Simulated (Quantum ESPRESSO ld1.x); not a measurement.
Fm7+, configuration [Rn] 5f7. Method: non-relativistic Kohn-Sham, LDA (Slater exchange, Perdew-Zunger correlation), spin-unpolarised, spherical densities, point nucleus; relativity is left out, which matters for an element this heavy; computed with ld1.x of Quantum ESPRESSO 7.5. Some entries of the table are withheld. Estimate them.

orbital  occ.  eigenvalue (eV)  r(max) (bohr)
1s          2          -119501          0.010
2s          2              (1)            (2)
2p          6         -20553.5            (3)
3s          2         -5566.61          0.146
3p          6         -5255.85          0.137
3d         10         -4673.27            (4)
4s          2         -1545.58          0.314
4p          6         -1397.72            (5)
4d         10         -1120.33          0.297
4f         14         -732.412          0.247
5s          2         -423.194            (6)
5p          6         -362.265          0.646
5d         10         -253.365          0.678
6s          2         -131.316           1.29
5f          7         -120.967          0.764
6p          6         -111.198           1.37

Answer. 
(1) 2s eigenvalue (eV): -21175.2
(2) 2s r(max) (bohr): 0.054
(3) 2p r(max) (bohr): 0.042
(4) 3d r(max) (bohr): 0.106
(5) 4p r(max) (bohr): 0.309
(6) 5s r(max) (bohr): 0.630

Cost: the calculation behind this took 0.62 s (wall time) on one thread (processor not recorded).
